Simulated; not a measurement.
Basis sets compared for 2,4,6-triphenyltriazine (C21H15N3). Total charge 0; singlet. Geometry r2SCAN-D4/def2-SVP. The program on 2 threads of AMD EPYC 7R13 on a shared host and a share (18 GiB) of an NVIDIA H100 80GB HBM3; times are rough, and most runs start from earlier orbitals.

Cartesian coordinates in Å:
```
C -0.6963 4.7226 2.9198
C -1.3462 4.5562 1.6916
C -1.1743 3.3800 0.9625
C -0.3475 2.3559 1.4567
C -0.1633 1.1068 0.6844
N -0.8081 0.9906 -0.4847
C -0.6120 -0.1566 -1.1492
C -1.3032 -0.3336 -2.4460
C -2.1364 0.6805 -2.9500
C -2.7868 0.5115 -4.1718
C -2.6131 -0.6693 -4.9026
C -1.7850 -1.6823 -4.4063
C -1.1326 -1.5176 -3.1849
N 0.1704 -1.1537 -0.7135
C 0.7753 -0.9501 0.4649
C 1.6507 -2.0222 0.9893
C 2.3103 -1.8608 2.2205
C 3.1346 -2.8722 2.7125
C 3.3094 -4.0534 1.9827
C 2.6555 -4.2199 0.7566
C 1.8303 -3.2112 0.2608
N 0.6378 0.1632 1.1984
C 0.3028 2.5291 2.6912
C 0.1278 3.7067 3.4171
H -0.8323 5.6461 3.4907
H -1.9907 5.3493 1.3015
H -1.6731 3.2320 0.0025
H -2.2596 1.5946 -2.3656
H -3.4338 1.3043 -4.5584
H -3.1243 -0.8003 -5.8611
H -1.6481 -2.6058 -4.9763
H -0.4827 -2.2968 -2.7815
H 2.1618 -0.9323 2.7756
H 3.6450 -2.7404 3.6710
H 3.9565 -4.8459 2.3703
H 2.7910 -5.1426 0.1850
H 1.3120 -3.3230 -0.6938
H 0.9418 1.7255 3.0630
H 0.6365 3.8353 4.3770
```

Single mean-field runs in def2-SVP, def2-TZVP are fitted with def2-universal-jkfit.

Binding counts from free atoms (C triplet, N quartet, H doublet) in the same basis, without a counterpoise term.

```tsv
level	functions	energy (Eh)	HOMO (eV)	LUMO (eV)	binding per atom (eV)	wall time
PBE-D4/def2-SVP	411	-971.7164	-5.96	-2.72	5.62	6.5 s
PBE0-D4/def2-SVP	411	-971.7839	-7.17	-1.98	5.49	7.5 s
```

Estimate the rows for PBE-D4/def2-TZVP (with forces), PBE0-D4/def2-TZVP.


```
                         level  functions  energy (Eh)  HOMO (eV)  LUMO (eV)  binding per atom (eV)  wall time
PBE-D4/def2-TZVP (with forces)        834    -972.7375      -6.04      -2.80                   5.53       11 s
             PBE0-D4/def2-TZVP        834    -972.7972      -7.17      -2.02                   5.40       10 s
```
